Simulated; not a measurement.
`C=CCB(Cl)Cl` + `ClBCl` → `ClB(Cl)B(Cl)Cl` + propene at 600 K and 1 bar (formal exchange of groups at a B–C bond).

Computed with an electronic-structure code on PBE0-D4/def2-TZVP structures; ΔE is electronic, products minus reactants. CBS: MP2 limit from def2 TZ/QZ plus the TZ coupled-cluster correction, frozen cores. This one scheme is used for every species. One conformer a species, not always the lowest.

```csv
species,CCSD(T)/CBS energy (Eh),H − E (kJ/mol),S (J/(mol·K))
`C=CCB(Cl)Cl`,-1061.58757,266.0,462.0
`ClBCl`,-945.02167,68.4,308.2
`ClB(Cl)B(Cl)Cl`,-1888.85539,89.7,446.7
`C=CC`,-117.74610,248.6,323.1
```

H − E and S are ideal-gas, rigid-rotor, harmonic terms from PBE0-D4/def2-TZVP, for one conformer and one mirror image of each species. 1 Eh = 2625.50 kJ/mol, R = 8.31446 J/(mol·K).

By hand: ΔE, ΔH, ΔS and ΔG.

ΔE = (-1888.85539) + (-117.74610) − (-1061.58757) − (-945.02167) = 0.00775 Eh = 20.3 kJ/mol. Δ(H − E) = 89.7 + 248.6 − 266.0 − 68.4 = 3.9, so ΔH = 24.2 kJ/mol. ΔS = 446.7 + 323.1 − 462.0 − 308.2 = -0.4 J/(mol·K). ΔG = 24.2 − 600 × (-0.4)/1000 = 24.4 kJ/mol.

By hand: the equilibrium constant, and the temperature at which ΔG would vanish if ΔH and ΔS stayed fixed.

log₁₀ K = −ΔG/(RT ln 10) = -2.1. ΔH and −TΔS have one sign here, so there is no such temperature. One of them is within its doubt of zero, so this could turn.

The number of gas molecules stays the same, so ΔS is small and ΔH decides. A doubt of 5 kJ/mol in ΔE shifts log₁₀ K by 0.4 here. Other conformers and mirror images would add mixing entropy, several J/(mol·K) or more a flexible species. Modes under 60 cm⁻¹, often nearly free rotors, make the harmonic entropy too high. These are equilibria of isolated gas molecules and say nothing of rates. Largest T1 diagnostic: 0.013 (customary marks: 0.02 for closed shells, 0.045 for open ones).

Wall times of runs on species here (4 to 11 atoms): PBE0-D4/def2-TZVP relaxation (4 runs), 8 s to 1.8 min each; PBE0-D4/def2-TZVP vibrational analysis (4 runs), 13 s to 3.2 min each. They ran on 2 to 4 threads of various AMD EPYC and Arm Neoverse processors (where recorded). Some hosts were shared with other jobs. The program was a development build.
